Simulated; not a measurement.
`B[C@@H]1C[Si@@H]1F`, relaxed with RKS PBE-D4/def2-SVP from a rough embedded geometry. The force threshold is 0.03 eV/Å; the program also tests the step.

Charge 0, multiplicity 1.

Start:

```xyz
11

B     0.018   -0.809   -1.449
C     0.088    0.457   -0.589
C     0.831    0.319    0.659
Si   -0.955    0.359    0.999
F    -1.515   -1.176    1.429
H    -0.400   -0.788   -2.600
H     0.283   -1.918   -1.030
H     0.139    1.436   -1.047
H     1.364   -0.661    0.842
H     1.402    1.266    0.962
H    -1.255    1.515    1.822
```

```
step  energy (eV)  largest force (eV/Å)  largest move (Å)
   1  -13424.4899                 3.957             0.000
   2  -13425.0090                 1.507             0.198
   3  -13425.1802                 0.821             0.194
   4  -13425.2315                 0.487             0.101
   5  -13425.2647                 0.177             0.123
   6  -13425.2706                 0.116             0.048
   7  -13425.2749                 0.090             0.064
   8  -13425.2756                 0.023             0.016
```

End:

```xyz
11

B    -0.139   -0.779   -1.400
C     0.335    0.421   -0.615
C     1.045    0.361    0.774
Si   -0.776    0.220    0.943
F    -1.470   -1.194    1.378
H    -0.764   -0.611   -2.431
H     0.037   -1.912   -0.982
H     0.212    1.435   -1.039
H     1.637   -0.555    0.950
H     1.565    1.278    1.100
H    -1.681    1.337    1.321
```

It took 16 s on 4 threads of an Arm Neoverse N1 on a shared host, with 0.15 GiB of host memory at the peak.
